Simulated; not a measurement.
Species: Ge+. Configuration: [Ar] 3d(3/2: 3, 5/2: 6) 4s2 4p(1/2: 2, 3/2: 0) (not the ground configuration). Calculated with a radial shooting solver on a logarithmic mesh with Libxc functionals: Dirac Kohn-Sham, PBE, spin-unpolarised, spherical densities, finite nucleus; Fermi nuclear charge, rms radius 4.0742 fm.

X-ray form factor f0, the Fourier transform of the density (f0(0) = 31):

sin(theta)/lambda (1/angstrom),f0 (electrons)
0.05,30.452
0.1,29.017
0.15,27.140
0.2,25.198
0.25,23.376
0.3,21.708
0.4,18.729
0.5,16.079
0.6,13.748
0.8,10.215
1,8.075
1.25,6.629
1.5,5.776
2,4.452

Run time: the run behind this needed 0.13 s (wall time) on one thread (processor not recorded).
